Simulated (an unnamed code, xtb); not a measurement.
# Relative energy of two isomers of C3H12Si2

We compare I, `CC(C)([SiH3])[SiH3]`, a singlet, with II, `[SiH3]CCC[SiH3]`, a singlet. Both are isolated molecules in the gas phase, relaxed with B3LYP/def2-SVP, each in the lowest conformer that the search found.

Problem. Estimate E(II) − E(I) at the level CCSD(T)/def2-SVP + ΔMP2/def2-TZVPP.

Solution. Too close to call at this level: CCSD(T)/def2-SVP + ΔMP2/def2-TZVPP gives E(II) − E(I) = +0.80 kcal/mol.

How the difference moves with the method:

```csv
level,geometry,E(II) − E(I) (kcal/mol),departure from the last row (kcal/mol),"job, with rough time for the two"
GFN2-xTB,GFN2-xTB,−1.31,−2.11,optimisation
HF/STO-3G,GFN2-xTB,−5.51,−6.30,"single point, 0.8 s"
r2SCAN-D4/def2-SVP,GFN2-xTB,+0.24,−0.56,"single point, 5.7 s"
B3LYP/def2-SVP,B3LYP/def2-SVP,−2.90,−3.70,"optimisation, 52 s"
HF/def2-SVP,B3LYP/def2-SVP,−3.32,−4.12,part of the CCSD(T) run
MP2/def2-SVP,B3LYP/def2-SVP,+1.13,+0.34,part of the CCSD(T) run
CCSD(T)/def2-SVP,B3LYP/def2-SVP,+0.48,−0.32,single point
CCSD(T)/def2-SVP + ΔMP2/def2-TZVPP,B3LYP/def2-SVP,+0.80,,"single point, 68 s"
```

As drawn, both hold the same kinds of bond in the same numbers. Structure I has 2 methyl groups, II 0.

The largest departure from CCSD(T)/def2-SVP + ΔMP2/def2-TZVPP is that of HF/STO-3G, 6.30 kcal/mol. The last row adds to CCSD(T) the change of the MP2 difference between the two basis sets, here +0.32 kcal/mol.

With thermal terms from frequencies at re-optimised GFN2-xTB minima (ideal gas, soft modes damped towards free rotors, one conformer each, 298.15 K, 1 atm): on the last row, ΔE + ΔZPE = +0.97, ΔH = +0.94, ΔG = +0.09 kcal/mol.

The correlated steps freeze 13 core orbitals. Programs: unnamed code, xtb 6.7.1; the last row on 2 threads of Intel(R) Xeon(R) Platinum 8259CL CPU @ 2.50GHz (Skylake/Cascade Lake) on a shared host.
